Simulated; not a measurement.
The gradient vanishes at this geometry of H4O, reached from a start meant as OH4, here in pieces H3O + H (point group Cs).

```xyz
5

O     -0.1988    -0.3443     0.4507
H      0.1327     0.2298     1.1378
H      0.1838     0.3184    -1.5286
H      0.5017    -0.4258    -0.3047
H     -0.6196     0.2216    -0.3047
```
Charge 0, spin multiplicity 1.

Is this stationary point a minimum or a saddle point for Hartree-Fock/def2-TZVP, restricted as run? Give the evidence from the Hessian.

First-order saddle, 1693i cm⁻¹. Vibrational wavenumbers (cm⁻¹): 1693i, 568, 1025, 1462, 1569, 1653, 2370, 3092, 3990. The lowest imaginary mode moves mainly H4, H5, H3. Stepping along it and relaxing lowers the energy by 85.6 kcal/mol: it ends as a complex of H2O + H2 (closest contact O1···H4 2.9 Å), SMILES O.[H][H], and the point group is then Cs (minimum of the loosely bound pieces). At the end point: Distances between the pieces and their soft modes are only loosely converged.
